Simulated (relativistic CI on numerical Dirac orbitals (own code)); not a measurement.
**Slater and spin-orbit integrals, Hs36+**

These numbers are calculated, not measured: Dirac-Coulomb-Breit CI, orbitals from a KLI potential per configuration, a model potential for QED, unscaled Slater integrals (own radial code, finite nucleus).

Slater integrals F^k, G^k are unscaled and averaged over j, outside the closed core [Kr] 4d10 4f14; ζ comes from projecting the Hamiltonian with its Breit term on Σ l·s of the shell.

- 5s²5p⁶5d⁴: F^2(5d,5d) = 185520, F^4(5d,5d) = 128660, ζ(5d) = 102440 cm⁻¹; <r>(5d) = 0.5577, <r^2>(5d) = 0.35 (bohr units).
- 5s²5p⁶5d³5f: F^2(5d,5d) = 185520, F^4(5d,5d) = 128650, ζ(5d) = 102640, F^2(5d,5f) = 177930, F^4(5d,5f) = 122130, G^1(5d,5f) = 219040, G^3(5d,5f) = 141780, G^5(5d,5f) = 104210, ζ(5f) = 18639 cm⁻¹; <r>(5d) = 0.5577, <r^2>(5d) = 0.35, <r>(5f) = 0.5869, <r^2>(5f) = 0.3906 (bohr units).
- 5s²5p⁵5d⁵: ζ(5p) = 1.0378e+06, F^2(5d,5d) = 185600, F^4(5d,5d) = 128710, F^2(5p,5d) = 190920, G^1(5p,5d) = 234300, G^3(5p,5d) = 150140, ζ(5d) = 102800 cm⁻¹; <r>(5p) = 0.5132, <r^2>(5p) = 0.2957, <r>(5d) = 0.5575, <r^2>(5d) = 0.3497 (bohr units).

**Question.** Give the Racah parameters of the d shell in 5s²5p⁶5d⁴.

**Answer.** B = F²/49 − 5F⁴/441 = 2327 cm⁻¹ and C = 35F⁴/441 = 10211 cm⁻¹.

Averages of the first 10 configurations, taken without configuration mixing, which lowers the lowest level and can move excited configurations by several eV; other configurations of the list can lie among them:

```
Configuration  Parity  States  Average energy above the lowest level (eV)
    5s²5p⁶5d⁴    even     210                                        78.7
  5s²5p⁶5d³5f     odd    1680                                       290.8
    5s²5p⁵5d⁵     odd    1512                                       322.0
  5s²5p⁶5d³5g    even    2160                                       485.9
  5s²5p⁶5d³6s    even     240                                       337.5
     5s5p⁶5d⁵    even     504                                       561.0
5s²5p⁶5d²5f6s     odd    1260                                       550.9
  5s²5p⁶5d³6p     odd     720                                       442.5
   5s5p⁶5d⁴5f     odd    5880                                       771.9
5s²5p⁶5d²6s6p     odd     540                                       702.8
```

The run behind this took 1.8 s of wall time on one thread of AMD EPYC 9R45 (Zen 5). The host was shared with other jobs, which can slow a run.
